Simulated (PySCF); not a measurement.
A species of formula C4H14N2Si has this rotational fingerprint, computed with PySCF 2.14.0, PBE0-D3(BJ)/def2-SVP geometry optimisation, gas phase:

| Item | Value |
| --- | --- |
| Rotational constants | A = 1904, B = 1889, C = 1420 MHz |
| Dipole components | \|μa\| = 0.00 D, \|μb\| = 0.00 D, \|μc\| = 0.00 D |
| Inertial defect | -177.12 u·Å² |
| κ | 0.94 |

Question: Which candidate fits, each taken in the one conformer that was computed?
A. `[CH3:1][N:2]([CH3:3])[SiH2:4][N:5]([CH3:6])[CH3:7]` with C1–N2–Si4–N5 -51°, N2–Si4–N5–C6 141°
B. `[CH3:1][CH:2]([CH3:3])[N:4]([CH3:5])[NH:6][SiH3:7]` with C1–C2–N4–C5 163°, C2–N4–N6–Si7 126°
C. `N(C)[Si](C)(C)NC` (SiMe2(NHMe)2)
D. `[CH3:1][C:2]([CH3:3])([CH3:4])[NH:5][SiH2:6][NH2:7]` with C2–N5–Si6–N7 -173°, N5–Si6–N7–H 66° and -150°

Answer: C. It is CN[Si](C)(C)NC, a near-oblate asymmetric top, point group C2. The candidates at the same level (rigid rotor, commonest isotopes):

```csv
SMILES,A (MHz),B (MHz),C (MHz),μa (D),μb (D),μc (D),Δ (u·Å²),point group,rotor
CN(C)[SiH2]N(C)C,3671,1250,1181,0.00,0.85,0.00,-114.18,C2,near-prolate asymmetric top
CC(C)(C)N[SiH2]N,3760,1134,1094,0.26,0.83,0.11,-118.25,C1,near-prolate asymmetric top
CC(C)N(C)N[SiH3],3008,1411,1162,1.23,0.92,0.65,-91.11,C1,asymmetric top
CN[Si](C)(C)NC,1904,1889,1420,0.00,0.00,0.00,-177.12,C2,near-oblate asymmetric top
```

`CC(C)(C)N[SiH2]N` has A 97 % too high; `CC(C)N(C)N[SiH3]` has A 58 % too high; `CN(C)[SiH2]N(C)C` has A 93 % too high. In the right answer the symmetry axis of this C2 structure is a, so μb and μc vanish by symmetry. No structure here is proved a minimum.

Cost: 4 timed runs behind this (PBE0-D3(BJ)/def2-SVP geometry optimisation; inputs of 21 atoms) needed 51 s to 2.7 min of wall time each, on 1 to 2 threads of various AMD EPYC and Arm Neoverse processors (where recorded). Some hosts were shared, so the times are rough.
